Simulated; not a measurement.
Starting geometry of a relaxation: TiH2(CH3)2, start shape: square planar, trans C/H, C/H.

```xyz
11

Ti    -0.8116    -0.8116     0.0000
C      1.6444    -0.8116     0.0000
H      2.0082    -0.8116     1.0275
H      2.0082    -1.7014    -0.5137
H      2.0082     0.0782    -0.5137
C     -0.8116     1.6444     0.0000
H     -0.8116     2.0082    -1.0275
H     -1.7014     2.0082     0.5137
H      0.0782     2.0082     0.5137
H     -2.7993    -0.8116     0.0000
H     -0.8116    -2.7993     0.0000
```
Charge 0, spin multiplicity 1.

Calculation: PBE0/def2-TZVP, restricted as run.

After 28 energy evaluations the energy has fallen by 101.1 kcal/mol and the intended bonds are there, in a shape that is tetrahedral. The end point (C2v): minimum.

Final distances Ti1–C2 2.035 Å, Ti1–C6 2.035 Å, Ti1–H10 1.713 Å, Ti1–H11 1.713 Å; angles at Ti1 108, 108, 109, 109, 111, 112°.

Bonds are judged by distance (1.2 times the sum of covalent radii, 1.32 for bridging hydrogen, 1.5 where pieces are held stiffly; atoms across a flat four-ring of two O, N, S or halogen bridges, and doubly bridged s-block atoms, are not joined).
